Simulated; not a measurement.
## Molecular dynamics of C₃H₉ClSi₂

The input (input.yaml):

```yaml
crystal:
  periodic: [false, false, false]
  atoms:
    - { symbol: C, position_ang: [-1.990692, -1.053968, 1.921005] }
    - { symbol: C, position_ang: [-1.323327, -0.118936, 1.272162] }
    - { symbol: Cl, position_ang: [-0.315084, 1.064358, 2.201812] }
    - { symbol: Si, position_ang: [-1.11677, 0.095596, -0.62999] }
    - { symbol: Si, position_ang: [1.000212, -0.369306, -1.187497] }
    - { symbol: C, position_ang: [2.275, 0.929624, -0.736957] }
    - { symbol: H, position_ang: [-2.634522, -1.824241, 1.413847] }
    - { symbol: H, position_ang: [-1.931233, -1.118502, 2.976337] }
    - { symbol: H, position_ang: [-1.399951, 1.472083, -0.914686] }
    - { symbol: H, position_ang: [-2.019477, -0.992697, -1.126096] }
    - { symbol: H, position_ang: [1.465434, -1.764507, -1.037654] }
    - { symbol: H, position_ang: [0.702884, -0.167346, -2.673813] }
    - { symbol: H, position_ang: [2.601078, 1.089325, 0.311682] }
    - { symbol: H, position_ang: [1.721172, 1.861975, -1.007403] }
    - { symbol: H, position_ang: [3.162145, 0.873806, -1.343435] }
basis:
  gaussian: { orbitals: STO-3G }
hamiltonian:
  xc: r2scan
  dispersion: d4
md:
  timestep: 1.0
  n_steps: 99
  ensemble: nvt_nose_hoover
  temperature: 200.0
  initial_velocities: maxwell_boltzmann
  seed: 245079
  nose_hoover: { tau: 100.0, chain_length: 3 }
  temperature_schedule:
    - { n_steps: 24, end_temperature: 200.0 }
    - { n_steps: 74, end_temperature: 50.0 }
```

Launched with:

```bash
$ dft run input.yaml --threads 1 --pin off --max-ram 2048MiB --backend cpu --events-out ev --progress --plain --runs-dir out
```

It goes on from the last frame of an earlier run, with new velocities.

Output, in part (step lines, the closing report, with atoms numbered from 0):

```
md step     0: t =     0.00 fs  T =   200.0 K (target 200.0 K)  F+E_penalty+E_count = -31174.91533158 eV  E_kin = 0.336076 eV  conserved = -31174.57925558 eV  (22 SCF iters)
[... lines left out ...]
Total energy: -31175.26323277 eV, -1145.6697924518 hartree
Atom 0 at    -1.796361    -1.139200     1.978905 Å, force     0.358445     0.638643     1.114949 eV/Å
Atom 1 at    -1.169306    -0.153083     1.289679 Å, force    -0.371113    -0.304832     1.008898 eV/Å
Atom 2 at    -0.438413     1.226709     2.265431 Å, force     0.019570    -0.330080    -0.171656 eV/Å
Atom 3 at    -1.109241     0.053416    -0.566429 Å, force    -0.147082    -1.484318    -1.267456 eV/Å
Atom 4 at     0.982228    -0.280054    -1.514902 Å, force     0.372573    -0.519913     0.459145 eV/Å
Atom 5 at     2.262999     0.592187    -0.450289 Å, force     0.474211    -0.377632    -0.615389 eV/Å
Atom 6 at    -2.320949    -1.914899     1.409154 Å, force     0.067840    -0.213174     0.054962 eV/Å
Atom 7 at    -1.849788    -1.208423     3.123396 Å, force     0.111574     0.239740    -1.880713 eV/Å
Atom 8 at    -1.745581     1.308940    -0.866893 Å, force     0.055514     0.277805    -0.099745 eV/Å
Atom 9 at    -1.998178    -1.036455    -1.074195 Å, force     0.522817     0.833439     0.386285 eV/Å
Atom 10 at     1.371927    -1.676639    -1.499968 Å, force    -0.458387    -0.141758     0.271543 eV/Å
Atom 11 at     1.241408     0.023950    -2.924187 Å, force    -0.577533     0.478206     0.403829 eV/Å
Atom 12 at     2.261497     0.304630     0.608779 Å, force    -0.191473    -0.059183    -0.167818 eV/Å
Atom 13 at     2.048926     1.650158    -0.520650 Å, force     0.291319     0.720893     0.226826 eV/Å
Atom 14 at     3.279035     0.400695    -0.857278 Å, force    -0.528274     0.242165     0.276341 eV/Å
Dipole moment:    -0.156193    -0.244125    -0.349857 e Å
```

The steps, from the saved trajectory:

```
time (fs)  T (K)  potential energy less start (eV)  conserved less start (meV/atom)
      0.0    200                             0.000                             0.00
      3.0    296                            -0.165                            -0.23
      6.0    395                            -0.333                            -0.35
      9.0    386                            -0.317                            -0.19
     12.0    369                            -0.294                            -0.34
     15.0    306                            -0.188                            -0.05
     18.0    366                            -0.297                            -0.42
     21.0    358                            -0.287                            -0.33
     24.0    338                            -0.260                            -0.34
     27.0    232                            -0.083                            -0.05
     30.0    322                            -0.250                            -0.80
     33.0    236                            -0.098                             0.17
     36.0    334                            -0.282                            -0.76
     39.0    274                            -0.183                            -0.35
     42.0    315                            -0.258                            -0.22
     45.0    342                            -0.317                            -0.49
     48.0    355                            -0.352                            -0.60
     51.0    264                            -0.202                             0.02
     54.0    330                            -0.336                            -0.75
     57.0    261                            -0.224                            -0.13
     60.0    288                            -0.287                            -0.50
     63.0    239                            -0.216                            -0.45
     66.0    235                            -0.214                            -0.11
     69.0    304                            -0.352                            -0.53
     72.0    304                            -0.369                            -0.61
     75.0    219                            -0.234                            -0.15
     78.0    193                            -0.206                            -0.46
     81.0    212                            -0.250                            -0.56
     84.0    244                            -0.311                            -0.28
     87.0    324                            -0.470                            -0.77
     90.0    256                            -0.368                            -0.45
     93.0    233                            -0.347                            -0.60
     96.0    180                            -0.269                            -0.52
     99.0    218                            -0.348                            -0.68
```

The run went to its last step. The conserved energy stayed within 0.95 meV per atom of its start (net change -0.68 meV per atom), so the integration is sound. The schedule's set-point averaged 98 K over the second half and the system 255 K, so it lags behind the ramp. A run of 0.099 ps of so small a system gives no equilibrium averages. Limits of this set-up: minimal basis.

The same pairs are bonded in the first frame and the last. Pairs count as bonded within 1.25 times the sum of covalent radii (0.12 Å more for H–H).

Last frame:

```xyz
15
Properties=species:S:1:pos:R:3
C -1.796 -1.139 1.979
C -1.169 -0.153 1.290
Cl -0.438 1.227 2.265
Si -1.109 0.053 -0.566
Si 0.982 -0.280 -1.515
C 2.263 0.592 -0.450
H -2.321 -1.915 1.409
H -1.850 -1.208 3.123
H -1.746 1.309 -0.867
H -1.998 -1.036 -1.074
H 1.372 -1.677 -1.500
H 1.241 0.024 -2.924
H 2.261 0.305 0.609
H 2.049 1.650 -0.521
H 3.279 0.401 -0.857
```

The run took 12 min on 1 thread of Arm Neoverse V1, with other jobs on the host, peak memory 0.14 GiB.
